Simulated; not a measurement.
# Reading a saddle point

A first-order saddle point of SiNH3Cl4, closed shell, PBE0-D4/def2-TZVP, with one imaginary mode of 215i cm⁻¹:

```tsv
atom	x (Å)	y (Å)	z (Å)
Si1	-0.7098	-0.4555	-0.1564
Cl2	1.3869	0.2038	-2.0003
Cl3	-0.1745	-2.3475	-0.5640
Cl4	-1.9000	-0.6404	1.5248
Cl5	-1.8611	0.5799	-1.4354
H6	1.2690	0.6420	-0.2968
N7	0.6242	0.5398	0.6064
H8	0.2829	1.4331	0.9538
H9	1.0824	0.0445	1.3680
```

Program: an electronic-structure code. Basis: def2-TZVPP and def2-QZVPP. Cores are frozen in the correlated methods. Extrapolation: Hartree–Fock as exp(−7.88 √X), correlation as X^−2.97.

**Question.** Which contacts change along the imaginary mode, and what lies on either side? (A judgement: the text doesn't fix the answer.)

**Answer.** Computed: The step is SiCl₄ ([Cl][Si]([Cl])([Cl])[Cl]) + NH₃ → SiNH₂Cl₃ ([NH2][Si]([Cl])([Cl])[Cl]) + HCl, with the molecules in contact on both sides. Shortening one way: Si1–N7, Cl2–H6; lengthening the same way: Si1–Cl2, H6–N7.
| pair | one side (Å) | saddle (Å) | other side (Å) |
| --- | --- | --- | --- |
| Si1–N7 | 2.07 | 1.83 | 1.71 |
| Cl2–H6 | 2.84 | 1.76 | 1.31 |
| Si1–Cl2 | 2.08 | 2.87 | 4.12 |
| H6–N7 | 1.02 | 1.11 | 1.92 |

**Question.** Which side is lower, and how far does the saddle lie above each? (Judge from chemistry; the value comes from the calculation.)

**Answer.** By the calculation: The side with Si1–Cl2, H6–N7 short is lower by 21.5 kJ/mol; the saddle lies 92.5 kJ/mol above it and 71.1 kJ/mol above the other (CCSD(T) at an estimated basis limit (MP2 extrapolated from triple and quadruple zeta, plus CCSD(T) − MP2 in triple zeta); electronic energies).

T1 diagnostic: at most 0.010.

The step is the kind of exchange with an N–H group that builds nitride films in atomic layer and chemical vapour deposition.

Labels in which every atom is bracketed show which atoms are joined, not bond orders.

For scale, one of the runs: CCSD(T)/def2-TZVPP, 283 basis functions, launched by `dft run in.yaml --threads 8 --pin off --events-out ev --progress --plain --max-ram 19148MiB`. Hardware: 8 CPU threads of an Intel Xeon, shared host. Wall time 3.9 min; peak host memory 7.5 GiB.
